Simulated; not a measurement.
`[OH][Zr]([OH])([OH])[SeH]` and `C[Se][Zr]([OH])([OH])[OH]` differ in one atom or group.

PBE0-D4/def2-TZVP geometries, multiplicity 1. Each molecule was computed in one conformer, which needn't be the lowest.

Elements past krypton have def2 core potentials. Scalar relativity is left out up to krypton. Spin–orbit coupling is left out; it splits and shifts lone-pair levels of the heavy atoms by tenths of an eV.

```tsv
property	`[OH][Zr]([OH])([OH])[SeH]`
HOMO–LUMO gap (PBE0/def2-TZVPP) / eV	6.00
LUMO energy (ωB97M-V/def2-TZVPP) / eV	0.58
HOMO energy (PBE/def2-TZVPP) / eV	-5.42
HOMO–LUMO gap (PBE/def2-TZVPP) / eV	4.01
zero-point energy (PBE0-D4/def2-TZVP) / kJ/mol	116.4
LUMO energy (B3LYP/def2-TZVPP) / eV	-0.78
```

(1) Give the same properties after the change, and the shifts. (Estimate.)

## Answers

(1) The program gave:
```json
{"property": "HOMO–LUMO gap (PBE0/def2-TZVPP) / eV", "`C[Se][Zr]([OH])([OH])[OH]`": "5.50", "shift": "-0.50"}
{"property": "LUMO energy (ωB97M-V/def2-TZVPP) / eV", "`C[Se][Zr]([OH])([OH])[OH]`": "0.64", "shift": "0.06"}
{"property": "HOMO energy (PBE/def2-TZVPP) / eV", "`C[Se][Zr]([OH])([OH])[OH]`": "-4.99", "shift": "0.43"}
{"property": "HOMO–LUMO gap (PBE/def2-TZVPP) / eV", "`C[Se][Zr]([OH])([OH])[OH]`": "3.55", "shift": "-0.46"}
{"property": "zero-point energy (PBE0-D4/def2-TZVP) / kJ/mol", "`C[Se][Zr]([OH])([OH])[OH]`": "196.1", "shift": "79.7"}
{"property": "LUMO energy (B3LYP/def2-TZVPP) / eV", "`C[Se][Zr]([OH])([OH])[OH]`": "-0.82", "shift": "-0.04"}
```

With PBE0 the HOMO rises by 0.45 eV and the LUMO falls by 0.05 eV, so the gap narrows by about 0.50 eV. PBE moves the HOMO by 0.43 eV and ωB97M-V by 0.46 eV. The zero-point energy changes by 79.7 kJ/mol with +9 modes.

Positive LUMOs are unbound, so they and the gaps depend on the basis.

B3LYP here is the variant with VWN-RPA as its local correlation; programs differ in this.

Wall-clock times of runs on species here (9 to 12 atoms): PBE0-D4/def2-TZVPP single point (2 runs), 4.5 to 7 s each on 2 to 4 threads, plus one NVIDIA H100 GPU for one of the runs; PBE0-D4/def2-TZVP vibrational analysis (2 runs), 3 to 3.1 min each on 2 to 4 threads, plus one NVIDIA H100 GPU for one of the runs. They ran on AMD EPYC 7R13 or Arm Neoverse V1. The hosts and some GPUs were shared with other jobs. The program was a development build.
